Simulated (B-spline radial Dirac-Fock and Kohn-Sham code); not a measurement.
**X-ray scattering factor of Xe⁵²⁺**

System: Xe⁵²⁺ in the configuration 1s2.

Calculated with a radial atomic solver, using relativistic Hartree-Fock (Dirac-Fock) wave functions, averaged over the configuration. f₀ is the Fourier transform of the spherical electron density, S the Waller-Hartree incoherent function, and s = sin θ/λ. The electron scattering factor follows from the Mott-Bethe formula f_e = 0.023934 Å⁻¹·(Z − f₀)/s².

| s (Å⁻¹) | f₀ | S | f_e (Å) |
| --- | --- | --- | --- |
| 0 | 2.000 | 0.000 | – |
| 0.03 | 2.000 | 0.000 | 1382.854 |
| 0.04 | 2.000 | 0.000 | 777.855 |
| 0.05 | 2.000 | 0.000 | 497.828 |
| 0.06 | 2.000 | 0.000 | 345.714 |
| 0.08 | 2.000 | 0.000 | 194.464 |
| 0.1 | 2.000 | 0.000 | 124.457 |
| 0.13 | 2.000 | 0.000 | 73.643 |
| 0.16 | 2.000 | 0.001 | 48.616 |
| 0.21 | 1.999 | 0.001 | 28.222 |
| 0.26 | 1.999 | 0.002 | 18.411 |
| 0.33 | 1.998 | 0.003 | 11.429 |
| 0.42 | 1.998 | 0.005 | 7.056 |
| 0.54 | 1.996 | 0.008 | 4.268 |
| 0.68 | 1.994 | 0.013 | 2.692 |
| 0.87 | 1.989 | 0.021 | 1.645 |
| 1.1 | 1.983 | 0.033 | 1.029 |
| 1.4 | 1.973 | 0.054 | 0.635 |
| 1.78 | 1.956 | 0.086 | 0.393 |
| 2.26 | 1.930 | 0.137 | 0.244 |
| 2.87 | 1.890 | 0.214 | 0.151 |
| 3.65 | 1.826 | 0.332 | 0.094 |
| 4.63 | 1.732 | 0.500 | 0.058 |

f₀ starts at the number of electrons, 2. The sum of ⟨r²⟩ over the electrons is 0.001898 bohr². For an ion f_e diverges as s goes to zero, because of the net charge.
